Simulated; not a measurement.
Nudged elastic band run: H$_{9}$OPSi$_{2}$

The input (input.yaml):

```yaml
crystal:
  periodic: [false, false, false]
  atoms:
    - { symbol: Si, position_ang: [-0.20046, 0.124015, 0.098841] }
    - { symbol: Si, position_ang: [-0.382167, 0.192709, 2.453089] }
    - { symbol: H, position_ang: [-1.826041, 0.439624, 2.820224] }
    - { symbol: H, position_ang: [0.052478, -1.08329, 3.125245] }
    - { symbol: H, position_ang: [0.430749, 1.332802, 3.008282] }
    - { symbol: H, position_ang: [1.227102, 0.18709, -0.355471] }
    - { symbol: O, position_ang: [-0.933524, 1.498415, -0.558288] }
    - { symbol: H, position_ang: [-1.855076, 1.640574, -0.280032] }
    - { symbol: H, position_ang: [-0.815617, -1.157213, -0.41702] }
    - { symbol: P, position_ang: [2.176253, -3.068955, 0.888264] }
    - { symbol: H, position_ang: [0.751263, -2.924242, 1.041928] }
    - { symbol: H, position_ang: [2.148673, -2.495739, -0.433528] }
    - { symbol: H, position_ang: [2.432569, -1.790591, 1.501867] }
basis:
  gaussian: { orbitals: def2-SVP }
hamiltonian:
  xc: pbe
  dispersion: d4
neb:
  order_check: false
  images: 7
  f_tol: 0.05
  max_iterations: 60
  initial_path: linear
  final_atoms:
    - { symbol: Si, position_ang: [0.48957226, -0.41437348, -0.89024921] }
    - { symbol: Si, position_ang: [0.14631248, 0.25886831, 3.27943746] }
    - { symbol: H, position_ang: [-1.23547942, -0.29936705, 3.08381451] }
    - { symbol: H, position_ang: [0.42285525, 0.30072138, 4.76003339] }
    - { symbol: H, position_ang: [0.24757813, 1.64953737, 2.72940327] }
    - { symbol: H, position_ang: [1.68127598, 0.49035817, -0.8114249] }
    - { symbol: O, position_ang: [-0.57875358, 0.18743169, 0.27415598] }
    - { symbol: H, position_ang: [-1.43557384, -0.27167867, 0.33564791] }
    - { symbol: H, position_ang: [-0.11892057, -0.34962937, -2.26914823] }
    - { symbol: P, position_ang: [1.19337673, -2.56063866, -0.60489307] }
    - { symbol: H, position_ang: [-0.15103053, -3.0598321, -0.44821079] }
    - { symbol: H, position_ang: [1.38234049, -2.39166813, 0.81390439] }
    - { symbol: H, position_ang: [1.16264861, -0.64453046, 2.64093031] }
```

Command:

```bash
$ dft run input.yaml --threads 4 --pin off --max-ram 5120MiB --backend cpu --events-out ev --progress --plain --runs-dir out
```

Output, in part (warnings, iteration lines, the closing report on the highest movable image, with atoms numbered from 0):

```
NEB end point (image 0): max|allowed force component| = 1.748e-2 eV/Å (the criterion of neb.relax_end_points is 1.000e-2)
NEB end point (image 8): max|allowed force component| = 1.944e-2 eV/Å (the criterion of neb.relax_end_points is 1.000e-2)
NEB iter   1: max|band force component| = 2.194e0 eV/Å  barrier→ = 6.1221 eV  barrier← = 6.4500 eV  Δτ_max = 0.2000 Å  (332 SCF iters)
NEB iter   2: max|band force component| = 2.087e0 eV/Å  barrier→ = 4.9980 eV  barrier← = 5.3259 eV  Δτ_max = 0.2000 Å  (233 SCF iters)
NEB iter   3: max|band force component| = 2.071e0 eV/Å  barrier→ = 4.2062 eV  barrier← = 4.5341 eV  Δτ_max = 0.2000 Å  (211 SCF iters)
NEB iter   4: max|band force component| = 1.678e0 eV/Å  barrier→ = 3.5355 eV  barrier← = 3.8635 eV  Δτ_max = 0.2000 Å  (204 SCF iters)
NEB iter   5: max|band force component| = 1.503e0 eV/Å  barrier→ = 3.1030 eV  barrier← = 3.4310 eV  Δτ_max = 0.1995 Å  (204 SCF iters)
NEB iter   6: max|band force component| = 9.471e-1 eV/Å  barrier→ = 2.9707 eV  barrier← = 3.2987 eV  Δτ_max = 0.2000 Å  (194 SCF iters)
NEB iter   7: max|band force component| = 1.001e0 eV/Å  barrier→ = 2.9608 eV  barrier← = 3.2888 eV  CI = image 4  Δτ_max = 0.1970 Å  (196 SCF iters)
NEB iter   8: max|band force component| = 4.975e-1 eV/Å  barrier→ = 3.0899 eV  barrier← = 3.4178 eV  CI = image 4  Δτ_max = 0.1970 Å  (199 SCF iters)
NEB iter   9: max|band force component| = 3.443e-1 eV/Å  barrier→ = 3.1219 eV  barrier← = 3.4498 eV  CI = image 4  Δτ_max = 0.1350 Å  (196 SCF iters)
NEB iter  10: max|band force component| = 2.948e-1 eV/Å  barrier→ = 3.1295 eV  barrier← = 3.4575 eV  CI = image 4  Δτ_max = 0.0534 Å  (199 SCF iters)
NEB iter  11: max|band force component| = 2.085e-1 eV/Å  barrier→ = 3.1212 eV  barrier← = 3.4491 eV  CI = image 4  Δτ_max = 0.0583 Å  (201 SCF iters)
NEB iter  12: max|band force component| = 1.699e-1 eV/Å  barrier→ = 3.1153 eV  barrier← = 3.4433 eV  CI = image 4  Δτ_max = 0.1018 Å  (194 SCF iters)
NEB iter  13: max|band force component| = 8.137e-2 eV/Å  barrier→ = 3.1112 eV  barrier← = 3.4392 eV  CI = image 4  Δτ_max = 0.1235 Å  (193 SCF iters)
NEB iter  14: max|band force component| = 1.206e-1 eV/Å  barrier→ = 3.1042 eV  barrier← = 3.4321 eV  CI = image 4  Δτ_max = 0.0623 Å  (201 SCF iters)
NEB iter  15: max|band force component| = 1.156e-1 eV/Å  barrier→ = 3.1005 eV  barrier← = 3.4285 eV  CI = image 4  Δτ_max = 0.0623 Å  (199 SCF iters)
NEB iter  16: max|band force component| = 1.083e-1 eV/Å  barrier→ = 3.0980 eV  barrier← = 3.4260 eV  CI = image 4  Δτ_max = 0.0311 Å  (189 SCF iters)
NEB iter  17: max|band force component| = 9.950e-2 eV/Å  barrier→ = 3.0956 eV  barrier← = 3.4236 eV  CI = image 4  Δτ_max = 0.0312 Å  (199 SCF iters)
NEB iter  18: max|band force component| = 8.743e-2 eV/Å  barrier→ = 3.0943 eV  barrier← = 3.4223 eV  CI = image 4  Δτ_max = 0.0311 Å  (199 SCF iters)
NEB iter  19: max|band force component| = 7.556e-2 eV/Å  barrier→ = 3.0937 eV  barrier← = 3.4216 eV  CI = image 4  Δτ_max = 0.0311 Å  (202 SCF iters)
NEB iter  20: max|band force component| = 7.460e-2 eV/Å  barrier→ = 3.0930 eV  barrier← = 3.4210 eV  CI = image 4  Δτ_max = 0.0311 Å  (195 SCF iters)
NEB iter  21: max|band force component| = 7.007e-2 eV/Å  barrier→ = 3.0921 eV  barrier← = 3.4200 eV  CI = image 4  Δτ_max = 0.0311 Å  (202 SCF iters)
NEB iter  22: max|band force component| = 7.041e-2 eV/Å  barrier→ = 3.0914 eV  barrier← = 3.4194 eV  CI = image 4  Δτ_max = 0.0310 Å  (203 SCF iters)
NEB iter  23: max|band force component| = 7.032e-2 eV/Å  barrier→ = 3.0911 eV  barrier← = 3.4190 eV  CI = image 4  Δτ_max = 0.0310 Å  (203 SCF iters)
NEB iter  24: max|band force component| = 6.285e-2 eV/Å  barrier→ = 3.0908 eV  barrier← = 3.4188 eV  CI = image 4  Δτ_max = 0.0310 Å  (193 SCF iters)
NEB iter  25: max|band force component| = 5.703e-2 eV/Å  barrier→ = 3.0907 eV  barrier← = 3.4186 eV  CI = image 4  Δτ_max = 0.0310 Å  (196 SCF iters)
NEB iter  26: max|band force component| = 5.238e-2 eV/Å  barrier→ = 3.0907 eV  barrier← = 3.4186 eV  CI = image 4  Δτ_max = 0.0310 Å  (201 SCF iters)
NEB iter  27: max|band force component| = 3.887e-2 eV/Å  barrier→ = 3.0904 eV  barrier← = 3.4184 eV  CI = image 4  Δτ_max = 0.0000 Å  (407 SCF iters)
Total energy: -27210.19304682 eV, -999.9561507393 hartree
Atom 0 at     0.039204    -0.192411    -0.287571 Å, force    -0.004587    -0.011142     0.003225 eV/Å
Atom 1 at     0.639452    -0.076890     2.549346 Å, force     0.006974    -0.005316     0.000929 eV/Å
Atom 2 at    -0.786370    -0.143986     3.022337 Å, force    -0.000227    -0.000697    -0.001050 eV/Å
Atom 3 at     1.537049    -0.399985     3.722158 Å, force    -0.000379     0.002029     0.000445 eV/Å
Atom 4 at     1.000390     1.320809     2.121156 Å, force    -0.000361    -0.000822    -0.000813 eV/Å
Atom 5 at     1.327298     0.486263    -0.642349 Å, force     0.001390    -0.001106     0.000514 eV/Å
Atom 6 at    -1.066971     0.983426     0.211779 Å, force     0.000326     0.017632     0.004542 eV/Å
Atom 7 at    -1.999895     0.702925     0.203241 Å, force    -0.000115    -0.011217    -0.006122 eV/Å
Atom 8 at    -0.554925    -0.895399    -1.478344 Å, force     0.000488     0.000236     0.000364 eV/Å
Atom 9 at     0.879249    -3.105052     0.596588 Å, force    -0.008142     0.001081    -0.002831 eV/Å
Atom 10 at    -0.323742    -2.450172     1.026381 Å, force    -0.000740    -0.003993    -0.003637 eV/Å
Atom 11 at     1.514024    -1.892405     0.130960 Å, force     0.002587     0.004114     0.003422 eV/Å
Atom 12 at     1.001439    -1.441926     1.717718 Å, force     0.002786     0.009200     0.001013 eV/Å
Dipole moment:    -0.344898     0.192165    -0.152510 e Å
```

The run converged. Neighbouring images differ by up to 2.5 eV, so the band resolves the path poorly. The order of the point at the top wasn't checked. Another band between the same ends, with other settings, climbed to 2.011 eV only, so this may not be the lowest route. The orbitals stay closed-shell, which can raise the energy where a bond breaks towards radicals; this wasn't checked here.

Final band (atoms are numbered from 1 in the order of the input):

| image | path coordinate (Å) | energy (eV) | Si1–Si2 (Å) | P10–H13 (Å) | Si1–P10 (Å) |
| --- | --- | --- | --- | --- | --- |
| 0 | 0.00 | 0.00 | 2.36 | 1.44 | 4.06 |
| 1 | 1.46 | 0.01 | 2.36 | 1.44 | 4.18 |
| 2 | 2.93 | 0.04 | 2.36 | 1.44 | 4.11 |
| 3 | 4.39 | 0.58 | 2.40 | 1.44 | 3.49 |
| 4 | 5.85 | 3.09 | 2.90 | 2.01 | 3.16 |
| 5 | 6.99 | 0.75 | 3.32 | 2.41 | 2.44 |
| 6 | 8.13 | -0.17 | 3.84 | 2.93 | 2.30 |
| 7 | 9.26 | -0.31 | 4.19 | 3.41 | 2.28 |
| 8 | 10.39 | -0.33 | 4.24 | 3.77 | 2.28 |

Run time: 3.6 min on 4 threads of Arm Neoverse V2, on a shared host, peak memory 0.16 GiB.
